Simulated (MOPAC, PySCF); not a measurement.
[Ti(Cl)2(CH3)2], neutral singlet in the gas phase. 

Cartesian coordinates (Å):
```xyz
11

Ti     0.0014     0.0079    -0.0052
Cl     0.0988     1.9185    -1.0818
Cl    -1.4691    -0.1850     1.6131
C     -0.3393    -1.4794    -1.3659
H      0.4580    -1.4412    -2.1395
H     -1.3319    -1.3327    -1.8426
H     -0.3164    -2.4577    -0.8390
C      1.8541    -0.3962     0.7587
H      1.8351    -1.4086     1.2173
H      2.1161     0.3597     1.5293
H      2.5964    -0.3632    -0.0679
```
Charge 0, multiplicity 1.

All levels are single points at this geometry (PBE-D3(BJ)/def2-SVP); Pople sets use spherical d functions. Orbital energies aren't observables, and empty levels follow the basis.

TPSSh-D3(BJ)/def2-TZVP in PySCF gives HOMO (eV) = -7.68.

Q: Estimate the HOMO (eV) from each of these levels: B3LYP-D3(BJ)/def2-TZVP in PySCF; PBE-D3(BJ)/def2-TZVP in PySCF; B3LYP/3-21G in PySCF; B3LYP/LANL2DZ in PySCF; BP86/6-31G* (LANL2DZ on Ti) in PySCF; SVWN5/6-31G* (LANL2DZ on Ti) in PySCF; HF/3-21G in PySCF; PM6 in MOPAC.

A: 
```tsv
level	HOMO (eV)
B3LYP-D3(BJ)/def2-TZVP in PySCF	-8.22
PBE-D3(BJ)/def2-TZVP in PySCF	-6.97
B3LYP/3-21G in PySCF	-8.44
B3LYP/LANL2DZ in PySCF	-8.49
BP86/6-31G* (LANL2DZ on Ti) in PySCF	-7.14
SVWN5/6-31G* (LANL2DZ on Ti) in PySCF	-7.07
HF/3-21G in PySCF	-12.20
PM6 in MOPAC	-9.91
```
